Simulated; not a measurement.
The gradient vanishes at this geometry of Ge(Me)3Cl.

```xyz
14

C     -0.6439     1.7112    -0.4897
Ge     0.0749     0.0934     0.3569
C      1.7822    -0.4737    -0.4269
C     -1.2384    -1.3624     0.4388
Cl     0.5137     0.6409     2.4501
H     -0.8811     1.5110    -1.5366
H     -1.5513     2.0314     0.0219
H      0.0884     2.5169    -0.4424
H      2.1833    -1.3250     0.1228
H      1.6364    -0.7639    -1.4693
H      2.5038     0.3418    -0.3860
H     -1.5058    -1.6813    -0.5706
H     -2.1392    -1.0270     0.9523
H     -0.8230    -2.2132     0.9785
```
Charge 0, spin multiplicity 1.

### Question
Minimum or saddle, according to B3LYP (VWN5)/def2-TZVP, unrestricted?

### Answer
Minimum. Harmonic wavenumbers (cm⁻¹): 119, 130, 131, 152, 152, 180, 183, 184, 378, 556, 602, 602, 724, 768, 768, 849, 852, 852, 1271, 1271, 1280, 1452, 1459, 1459, 1463, 1463, 1474, 3038, 3038, 3040, 3115, 3115, 3117, 3129, 3130, 3130. No other multiplicity that converged ends lower. At this point <S²> = 0.00.
